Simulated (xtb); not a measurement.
Here is a job for xtb.
```
$ xtb mol.xyz --gfn 2 --uhf 1 --vomega --json

# file mol.xyz
14

C      1.65976568    -0.94200713    -0.15316346
C      0.79434405     0.14846511     0.13409617
O      1.20802231     1.20512703     0.61524242
N     -0.55375410    -0.02185898    -0.12037189
C     -1.46771921     1.00555948     0.30337301
C     -1.12854011    -1.21496915    -0.68598781
H      1.31825804    -1.92677478    -0.40461224
H      2.71033890    -0.79143733     0.01272719
H     -2.06699405     1.35635046    -0.54033177
H     -2.13777724     0.63240220     1.08330828
H     -0.87815217     1.83123658     0.69893060
H     -0.57182946    -1.53955070    -1.56552403
H     -1.15861846    -2.03536458     0.03950843
H     -2.15022780    -0.99715512    -0.99325006
```

Question: What does this run give for the vertical ionisation energy (with the method's empirical shift), vertical electron affinity (with the method's empirical shift)?

Answer: 
```yaml
vertical ionisation energy (with the method's empirical shift): 8.35 eV
vertical electron affinity (with the method's empirical shift): 1.14 eV
```
